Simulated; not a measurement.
Harmonic frequencies (cm⁻¹) at PBE0-D4/def2-TZVP from the program: 249, 288, 370, 549, 620, 660, 714, 962, 1044, 1630, 2271, 2294.

Task: Which molecule is it?
A. `O=CO[SiH3]`
B. `Br[SiH]1C=N1`
C. `F[C]1=C(F)[Se][AlH]1`
D. `BrC1=N[SiH2]1`

Result: D.

Wall-clock times of runs on species here: PBE0-D4/def2-TZVP vibrational analysis (4 runs), 78 s to 2 min each. They ran on 2 to 4 threads of various Arm Neoverse and Intel Xeon processors (where recorded). Some shared hosts; development build.
